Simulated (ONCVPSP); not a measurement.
## Building the ONCV potential for V (PBE, scalar-relativistic).

Input for ONCVPSP 4.0.1:

```
# ATOM AND REFERENCE CONFIGURATION
# atsym  z   nc   nv     iexc    psfile
  V 23.00    5    2        4      upf
#
#   n    l    f
    1    0    2.00
    2    0    2.00
    2    1    6.00
    3    0    2.00
    3    1    6.00
    3    2    3.00
    4    0    2.00
#
# PSEUDOPOTENTIAL AND OPTIMIZATION
# lmax
    2
#
#   l,   rc,      ep,       ncon, nbas, qcut
    0    2.45    0.00    4    7    2.70
    1    1.90    0.17    4    8    5.00
    2    1.65    0.00    4    9   10.40
#
# LOCAL POTENTIAL
# lloc, lpopt,  rc(5),   dvloc0
    4    3    1.35    3.00
#
# VANDERBILT-KLEINMAN-BYLANDER PROJECTORs
# l, nproj, debl
    0    2    0.90
    1    3    3.40
    2    2    2.30
#
# MODEL CORE CHARGE
# icmod, fcfact, rcfact
    1    0.30    0.00
#
# LOG DERIVATIVE ANALYSIS
# epsh1, epsh2, depsh
   -2.00    5.00    0.02
#
# OUTPUT GRID
# rlmax, drl
    6.00    0.01
#
# TEST CONFIGURATIONS
# ncnf
    4
# nvcnf
#   n    l    f
    2
    3    2    3.00
    4    0    1.00
#
    2
    3    2    3.00
    4    0    0.00
#
    2
    3    2    2.00
    4    0    0.00
#
    3
    3    2    3.00
    4    0    0.00
    4    1    1.00
#
```

Command:

```bash
oncvpsp.x < V.dat > V.out
```

Resulting log (shortened: citation, most of the input echo, consistency checks and plot data are left out):

```
[... start of the log left out ...]
 for l=   0

    Fraction of norm inside rc  0.264537
    Optimizing pswf for qcut=   2.69 a_B^-1,  ecut=   3.63 Ha
    Residual kinetic energy error=  3.79D-03 Ha

    Energy error per electron        Cutoff
         Ha          eV             Ha
         0.01000     0.27211        3.13
         0.00100     0.02721       13.64
         0.00010     0.00272       27.31
         0.00001     0.00027       31.68

   Wellstate for l =  1  n =  4
     eigenvalue =   0.1700
     asymptotic potential =   0.6700
     half-point radius =  3.7336

   Wellstate for l =  1  n =  6
     eigenvalue =   3.5700
     asymptotic potential =   4.0700
     half-point radius =  3.4798

   Wellstate for l =  1  n =  7
     eigenvalue =   6.9700
     asymptotic potential =   7.4700
     half-point radius =  3.2448

Calculating optimized projector #   1

 for l=   1

    Fraction of norm inside rc  0.119426
    Optimizing pswf for qcut=   5.00 a_B^-1,  ecut=  12.49 Ha

optimize: ERROR ps0norm > uunorm, code will stop
```

The run stopped because the continuity conditions at rc already need more norm inside rc than the all-electron wave has, so norm conservation cannot be met.

The run took about 1.5 s on one core of a shared server CPU.
